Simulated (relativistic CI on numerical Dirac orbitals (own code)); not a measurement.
**Line list: Electric-dipole lines, Mt LVII**

Computed by Dirac-Coulomb-Breit CI, KLI orbitals optimised for each configuration, a model potential for QED, unscaled Slater integrals (own radial code, finite nucleus).

Configurations in the expansion (outside the closed core [Ar] 3d10): 4s2.4p6.4d10.4f7, 4s2.4p6.4d9.4f8, 4s2.4p6.4d10.4f6.5s, 4s2.4p5.4d10.4f8, 4s2.4p6.4d10.4f5.5s2, 4s2.4p6.4d10.4f6.5p, 4s.4p6.4d10.4f8, 4s2.4p6.4d10.4f6.6s, 4p6.4d10.4f9, 4p6.4d10.4f7.5s2. Levels of other configurations are missing.

```tsv
λ vac (nm)	Lower	Upper	A (s⁻¹)	gf	Branching (%)
2.5032	4s2.4p6.4d10.4f7 4D°_7/2 [1]	4s2.4p6.4d9.4f8 4F_7/2 [399]	1.35e+11	1.02e-01	78.3
2.5065	4s2.4p6.4d10.4f7 4D°_7/2 [1]	4s2.4p6.4d9.4f8 4F_9/2 [397]	3.67e+10	3.46e-02	7.0
2.5080	4s2.4p6.4d10.4f7 4D°_7/2 [1]	4s2.4p6.4d9.4f8 2F_7/2 [396]	5.93e+10	4.47e-02	73.5
2.5288	4s2.4p6.4d10.4f7 4D°_7/2 [1]	4s2.4p6.4d9.4f8 4D_5/2 [379]	5.51e+10	3.17e-02	58.2
2.5335	4s2.4p6.4d10.4f7 4D°_7/2 [1]	4s2.4p6.4d9.4f8 4F_5/2 [372]	6.61e+10	3.81e-02	54.0
2.5368	4s2.4p6.4d10.4f7 4D°_7/2 [1]	4s2.4p6.4d9.4f8 4F_7/2 [369]	3.04e+10	2.35e-02	19.1
2.5539	4s2.4p6.4d10.4f7 4D°_7/2 [1]	4s2.4p6.4d9.4f8 6D_9/2 [359]	3.12e+11	3.05e-01	79.6
2.5665	4s2.4p6.4d10.4f7 4D°_7/2 [1]	4s2.4p6.4d9.4f8 4F_9/2 [355]	3.07e+12	3.03e+00	99.5
2.5715	4s2.4p6.4d10.4f7 4D°_7/2 [1]	4s2.4p6.4d9.4f8 4G_9/2 [352]	8.24e+11	8.16e-01	89.0
2.6512	4s2.4p6.4d10.4f7 6P°_7/2 [2]	4s2.4p6.4d9.4f8 4F_9/2 [397]	2.88e+11	3.03e-01	55.1
2.6698	4s2.4p6.4d10.4f7 4D°_7/2 [1]	4s2.4p6.4d9.4f8 4F_9/2 [338]	2.50e+10	2.67e-02	71.5
2.6810	4s2.4p6.4d10.4f7 6P°_7/2 [2]	4s2.4p6.4d9.4f8 2G_9/2 [374]	4.58e+10	4.94e-02	49.7
2.6946	4s2.4p6.4d10.4f7 4H°_9/2 [3]	4s2.4p6.4d9.4f8 4F_9/2 [397]	5.28e+10	5.75e-02	10.1
2.7000	4s2.4p6.4d10.4f7 4K°_17/2 [5]	4s2.4p6.4d9.4f8 4K_17/2 [400]	1.89e+10	3.73e-02	12.3
2.7042	4s2.4p6.4d10.4f7 6P°_7/2 [2]	4s2.4p6.4d9.4f8 6D_9/2 [359]	6.13e+10	6.72e-02	15.6
2.7078	4s2.4p6.4d10.4f7 4H°_9/2 [3]	4s2.4p6.4d9.4f8 6G_11/2 [386]	5.14e+10	6.79e-02	51.8
2.7183	4s2.4p6.4d10.4f7 4H°_9/2 [3]	4s2.4p6.4d9.4f8 6G_11/2 [381]	6.95e+10	9.23e-02	64.2
2.7225	4s2.4p6.4d10.4f7 2H°_11/2 [6]	4s2.4p6.4d9.4f8 4G_11/2 [398]	2.54e+10	3.38e-02	39.7
2.7229	4s2.4p6.4d10.4f7 4H°_9/2 [3]	4s2.4p6.4d9.4f8 4G_11/2 [377]	4.27e+10	5.70e-02	60.8
2.7235	4s2.4p6.4d10.4f7 4K°_17/2 [5]	4s2.4p6.4d9.4f8 4L_19/2 [383]	3.33e+10	7.40e-02	75.2
2.7236	4s2.4p6.4d10.4f7 4D°_7/2 [1]	4s2.4p6.4d9.4f8 4F_9/2 [334]	1.59e+11	1.76e-01	89.8
2.7239	4s2.4p6.4d10.4f7 6P°_7/2 [2]	4s2.4p6.4d9.4f8 4G_9/2 [352]	7.71e+10	8.58e-02	8.3
2.7253	4s2.4p6.4d10.4f7 2F°_7/2 [7]	4s2.4p6.4d9.4f8 4F_9/2 [397]	9.94e+10	1.11e-01	19.0
2.7308	4s2.4p6.4d10.4f7 4F°_5/2 [4]	4s2.4p6.4d9.4f8 4F_7/2 [369]	5.57e+10	4.99e-02	35.0
2.7407	4s2.4p6.4d10.4f7 4K°_17/2 [5]	4s2.4p6.4d9.4f8 4L_19/2 [368]	3.41e+10	7.67e-02	57.2
2.7446	4s2.4p6.4d10.4f7 4I°_15/2 [11]	4s2.4p6.4d9.4f8 4K_17/2 [400]	1.19e+11	2.42e-01	77.1
2.7463	4s2.4p6.4d10.4f7 4H°_9/2 [3]	4s2.4p6.4d9.4f8 6F_11/2 [362]	4.44e+10	6.02e-02	67.8
2.7463	4s2.4p6.4d10.4f7 2I°_13/2 [8]	4s2.4p6.4d9.4f8 4I_15/2 [384]	4.48e+10	8.10e-02	53.6
2.7606	4s2.4p6.4d10.4f7 4H°_9/2 [3]	4s2.4p6.4d9.4f8 6F_11/2 [356]	2.68e+10	3.68e-02	47.5
2.7710	4s2.4p6.4d10.4f7 4H°_11/2 [12]	4s2.4p6.4d9.4f8 2I_13/2 [395]	6.41e+10	1.03e-01	65.4
```

Terms are leading LS components. Brackets give the number of a level in order of energy, since labels repeat. The list gives strong lines, with weight on those to low levels, without lines whose two gauges differ by over a factor of 2.5, among the lowest 400 of 8893 levels, so that lines to higher ones, which can be the strongest, are missing. Levels whose partners in the same complex of configurations lie outside the list can be far off, and so can their lines. Rates are taken at the computed energies, electric ones in the length gauge.

At this charge energies of transitions that change n are usually good to better than 1 %, and those within a shell (Δn = 0) to a few per cent.

LS names give the leading component of a level, which can be under half, so a name can repeat, a term be missing and a line seem to break the LS rules.

Cost: the calculation behind this took 16 s of wall time on one thread (processor not recorded).
